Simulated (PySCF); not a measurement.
Spectrum to structure. The calculation used PySCF, TDDFT CAM-B3LYP/def2-SVPD, vertical, gas phase, core orbitals frozen in the response. Geometries: GFN2-xTB, one conformer each.

```csv
state,λ (nm),f
S1,220.6,0.0038
S2,197.9,0.073
S3,171.8,0.039
S4,170.4,0.027
S5,169.6,0.075
S6,163.5,0.011
S7,160.7,0.0073
S8,156.1,0.0064
```

Orbital energies (eV): HOMO-3 -12.48, HOMO-2 -12.09, HOMO-1 -10.80, HOMO -9.09, LUMO -0.56, LUMO+1 -0.08, LUMO+2 0.48.

Question: Which candidate is it?
A. `c1ccc(C#N)cn1`
B. `[F][AlH2-][N+]#CCC(F)F`
C. `C=C/C(C)=N/N=C`

Answer: B. Its S1, at 5.62 eV, is the highest among the candidates; the nearest of the others has S1 at 4.80 eV. S1 is HOMO→LUMO (97%). Löwdin shares by element: HOMO hydrogen 54% or more, aluminium 36%, fluorine 6% or more; LUMO carbon 45% or more, nitrogen 34%, aluminium 6% (atoms not listed hold the other 16%). At the same level the other candidates give, for their lowest levels:
- `C=C/C(C)=N/N=C`: 271 nm (f 0.044); 263 nm (f 0.001); 231 nm (f 0.670); 200 nm (f 0.395); 190 nm (f 0.029); T1 3.06 eV; HOMO -7.70, LUMO 0.00 eV
- `N#Cc1cccnc1`: 258 nm (f 0.001); 242 nm (f 0.003); 228 nm (f 0.073); 210 nm (f 0.184); 181 nm (f 0.000); T1 3.89 eV; HOMO -9.45, LUMO -0.94 eV

Shape of the structure used: `[F:1][AlH2-:2][N+:3]#[C:4][CH2:5][CH:6]([F:7])[F:8]`: F1–Al2–N3–C4 -17°, C4–C5–C6–F7 -163°.
Triplets come from the Tamm–Dancoff approximation.

Timing: 3 timed runs behind this (TDDFT CAM-B3LYP/def2-SVPD; inputs of 12 to 15 atoms) took 38 to 55 s of wall time each, on one thread of Arm Neoverse V1 or Intel Xeon Platinum 8375C (where recorded). Some hosts were shared, so the times are rough.
